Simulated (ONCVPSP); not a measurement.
Building the ONCV potential for W (PBE, scalar-relativistic).

* Element: W
* Generator: ONCVPSP 4.0.1
* Type: optimised norm-conserving Vanderbilt (ONCV)
* Functional: PBE
* Relativity: scalar-relativistic
* Frozen core: [Kr] 4d10 4f14
* Valence charge: 14
* Reference configuration: 5s2 5p6 5d5 6s1
* Partial waves: 5s+6s: rc 1.90 bohr, ncon 4, nbas 7, qcut 7.8 1/bohr, 2 projectors; 5p: rc 1.45 bohr, ncon 4, nbas 8, qcut 11.8 1/bohr, 3 projectors, debl 2.5 Ha; 5d: rc 2.15 bohr, ncon 3, nbas 7, qcut 8.6 1/bohr, 3 projectors, debl 3.2 Ha; f scattering state at 0.27 Ha: rc 2.30 bohr, ncon 5, nbas 9, qcut 5.4 1/bohr, 2 projectors, debl 0.4 Ha
* Local potential: polynomial inside 1.25 bohr (lpopt 3, dvloc0 0 Ha)
* Core correction: Teter function fitted to the true core (icmod 2), fcfact 0.6

All-electron outer shells of the reference configuration (PBE, scalar-relativistic, ld1.x):

| shell | level (eV) | outermost node (bohr) | outermost maximum (bohr) |
| --- | --- | --- | --- |
| 5s | -77.14 | 0.53 | 0.96 |
| 5p | -41.41 | 0.57 | 1.09 |
| 4f | -31.24 | – | 0.43 |
| 6s | -5.15 | 1.29 | 2.71 |
| 5d | -3.32 | 0.63 | 1.52 |

Calculated quality:

| Item | Value |
| --- | --- |
| Cutoffs needed | 37 Ha and 45 Ha (the cutoffs (Ha) at which the residual kinetic energy of the hardest occupied pseudo-wave falls to 1 and 0.1 mHa per electron) |
| Ghost test | ghosts flagged at negative energy: f at -514.5 eV; GHOST(+) flagged for f at 427.0 eV; a true bound ghost makes a file unfit for plane-wave use |
| Configuration tests | 1 of 4 tests not solved or not reliable |
| rms error of d²Exc/dni dnj | 7.53 mHa without and 1.08 mHa with the model core |

Generation and tests took about 7.6 s on one core of a shared server CPU.
